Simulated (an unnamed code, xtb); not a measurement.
One start relaxed at several levels (xtb for GFN2-xTB, else the unnamed code in def2-TZVP; correlated levels with the program's default frozen cores; the unnamed code runs restricted): SeH2, start shape: bent 150.

```xyz
3

Se    -0.0790    -0.1675    -0.1763
H     -0.0360     1.1367    -0.8784
H      0.1150    -0.9693     1.0546
```
Charge 0, spin multiplicity 1.

Bonds are judged by distance (1.2 times the sum of covalent radii, 1.32 for bridging hydrogen, 1.5 where pieces are held stiffly; atoms across a flat four-ring of two O, N, S or halogen bridges, and doubly bridged s-block atoms, are not joined).

```
level     first stationary point  lowering from it (kcal/mol)        final structure  point group  Se–H bonds (Å)  lowest mode (cm⁻¹)  rough cost (core-s, shared machine)
--------  ----------------------  ---------------------------  ---------------------  -----------  --------------  ------------------  -----------------------------------
GFN2-xTB                 minimum                          0.0  same bonds, bent, 91°          C2v           1.437                 988                                    -
HF                       minimum                          0.0  same bonds, bent, 93°          C2v           1.454                1162                                    4
MP2                      minimum                          0.0  same bonds, bent, 92°          C2v           1.458                1089                                    6
CCSD(T)                  minimum                          0.0  same bonds, bent, 91°          C2v           1.466                1079                                   30
```
